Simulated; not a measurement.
Reactions of C₂H₈B₂O (`CBBOC`).

Program: an electronic-structure code. Geometries: PBE0-D4/def2-TZVP. ΔE: electronic, gas phase. CBS: MP2 limit from def2 TZ/QZ plus the TZ coupled-cluster correction, frozen cores. This one scheme is used for every species. Functionals use def2-TZVPP. Triplets are unrestricted, without spin–orbit coupling. For Br outer-core shells are correlated without core-valence functions, which leaves a few kJ/mol of doubt a bond. Scalar relativity is left out up to krypton. Each species was taken in one conformer, which may not be the lowest.

```csv
reaction,PBE-D4 (eV),B2PLYP (eV),MP2/CBS(def2) (eV),CCSD(T)/CBS(def2) (eV)
`CBBOC` → `BC(B)(C)O`,1.49,1.72,1.48,1.60
`CBBOC` + H–F → `CBBF` + CH₃OH,0.06,-0.01,0.10,0.07
`CBBOC` + HBr → `COBBr` + `BC`,-1.06,-1.20,-1.28,-1.17
`CBBOC` + HCl → `COBCl` + `BC`,-1.16,-1.31,-1.34,-1.25
`CBBOC` + H₂S → `COBS` + `BC`,-0.99,-1.08,-1.13,-1.04
`CBBOC` → `BBCOC`,2.17,2.22,2.29,2.24
`CBBOC` → `[CH2]` (triplet) + `CBBO`,4.10,3.94,4.08,4.00
`CBBOC` + NH₃ → `CBBN` + CH₃OH,0.01,0.03,0.03,0.04
`CBBOC` + CH₃NH₂ → `COBCN` + `BC`,-0.18,-0.28,-0.32,-0.28
`CBBOC` + H–F → `COBF` + `BC`,-1.69,-1.93,-1.82,-1.79
```

Largest T1 diagnostic: 0.013, for `COBS`.

Wall-clock times of runs on species here (2 to 13 atoms): PBE0-D4/def2-TZVPP single point (20 runs), 0.15 to 3.5 s each; PBE0-D4/def2-TZVP vibrational analysis (18 runs), 1.2 s to 2.5 min each. They ran on 2 to 4 threads of various AMD EPYC and Arm Neoverse processors (where recorded). Some hosts were shared, and the program was a development build.
